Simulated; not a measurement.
Consider the ligand exchange at a B–S bond: `CSBCl` + `OC(F)(F)F` → `FC(F)(F)OBCl` + CH₃SH.

Program: an electronic-structure code. Geometries: PBE0-D4/def2-TZVP. ΔE: electronic, gas phase. CCSD(T)/CBS is the MP2 limit (def2-TZVPP, def2-QZVPP) plus CCSD(T) − MP2 in def2-TZVPP, frozen cores. This one scheme is used for every species. DFT in def2-TZVPP. B3LYP here is the variant with VWN-RPA as its local correlation; programs differ in this. One conformer a species, not always the lowest.

```json
{"level": "PBE-D4", "ΔE (kJ/mol)": "-14.9", "difference from CCSD(T)/CBS": "12.0"}
{"level": "r2SCAN-D4", "ΔE (kJ/mol)": "-22.7", "difference from CCSD(T)/CBS": "4.2"}
{"level": "PBE0-D4", "ΔE (kJ/mol)": "-19.3", "difference from CCSD(T)/CBS": "7.6"}
{"level": "B3LYP-D4", "ΔE (kJ/mol)": "-29.0", "difference from CCSD(T)/CBS": "-2.1"}
{"level": "ωB97X-V", "ΔE (kJ/mol)": "-30.5", "difference from CCSD(T)/CBS": "-3.6"}
{"level": "ωB97M-V", "ΔE (kJ/mol)": "-30.3", "difference from CCSD(T)/CBS": "-3.4"}
{"level": "B2PLYP", "ΔE (kJ/mol)": "-29.5", "difference from CCSD(T)/CBS": "-2.6"}
{"level": "PBE", "ΔE (kJ/mol)": "-15.9", "difference from CCSD(T)/CBS": "11.0"}
{"level": "r2SCAN", "ΔE (kJ/mol)": "-22.8", "difference from CCSD(T)/CBS": "4.1"}
{"level": "PBE0", "ΔE (kJ/mol)": "-20.2", "difference from CCSD(T)/CBS": "6.7"}
{"level": "B3LYP", "ΔE (kJ/mol)": "-31.0", "difference from CCSD(T)/CBS": "-4.1"}
{"level": "HF/def2-TZVPP", "ΔE (kJ/mol)": "-48.1", "difference from CCSD(T)/CBS": "-21.2"}
{"level": "MP2/def2-TZVPP", "ΔE (kJ/mol)": "-23.6", "difference from CCSD(T)/CBS": "3.3"}
{"level": "SCS-MP2/def2-TZVPP", "ΔE (kJ/mol)": "-29.8", "difference from CCSD(T)/CBS": "-2.9"}
{"level": "CCSD/def2-TZVPP", "ΔE (kJ/mol)": "-33.5", "difference from CCSD(T)/CBS": "-6.6"}
{"level": "CCSD(T)/def2-TZVPP", "ΔE (kJ/mol)": "-29.5", "difference from CCSD(T)/CBS": "-2.6"}
{"level": "HF/def2-QZVPP", "ΔE (kJ/mol)": "-49.7", "difference from CCSD(T)/CBS": "-22.8"}
{"level": "MP2/def2-QZVPP", "ΔE (kJ/mol)": "-22.8", "difference from CCSD(T)/CBS": "4.1"}
{"level": "SCS-MP2/def2-QZVPP", "ΔE (kJ/mol)": "-28.9", "difference from CCSD(T)/CBS": "-2.0"}
{"level": "HF/CBS(def2)", "ΔE (kJ/mol)": "-50.0", "difference from CCSD(T)/CBS": "-23.1"}
{"level": "MP2/CBS(def2)", "ΔE (kJ/mol)": "-21.1", "difference from CCSD(T)/CBS": "5.8"}
{"level": "CCSD/CBS(def2)", "ΔE (kJ/mol)": "-31.0", "difference from CCSD(T)/CBS": "-4.1"}
{"level": "CCSD(T)/CBS", "ΔE (kJ/mol)": "-26.9", "difference from CCSD(T)/CBS": "0"}
```

Largest T1 diagnostic among the species: 0.013.

In def2-TZVPP, CCSD(T) changes the Hartree–Fock value by +18.6 kJ/mol (the triples alone add +4.1 kJ/mol) and MP2 changes it by +24.4 kJ/mol. From PBE to PBE0 (25 % exact exchange), in def2-TZVPP and without D4, ΔE moves by −4.2 kJ/mol.

CCSD(T)/CBS has its own doubt, a few kJ/mol and more with outer-core shells, so smaller differences from it don't rank the levels.

Wall-clock times of runs on species here (6 to 8 atoms): PBE-D4/def2-TZVPP single point (4 runs), 0.4 to 3.2 s each on 2 to 4 threads; B97M-V/def2-TZVPP single point (3 runs), 0.9 to 11 s each on 2 to 4 threads; r2SCAN-D4/def2-TZVPP single point (4 runs), 0.65 to 6 s each on 2 to 4 threads; MP2/def2-QZVPP single point (3 runs), 6 to 52 s each on 2 threads, plus one NVIDIA H100 GPU for one of the runs; PBE0-D4/def2-TZVP relaxation (4 runs), 2.7 to 47 s each on 2 to 4 threads, plus one NVIDIA H100 GPU for one of the runs; PBE0-D4/def2-TZVP vibrational analysis (3 runs), 7.5 s to 2 min each on 2 to 4 threads. They ran on AMD EPYC 7R13 or Intel Xeon 6975P-C (where recorded). Some hosts and some GPUs were shared, so the times are rough. The program was a development build.
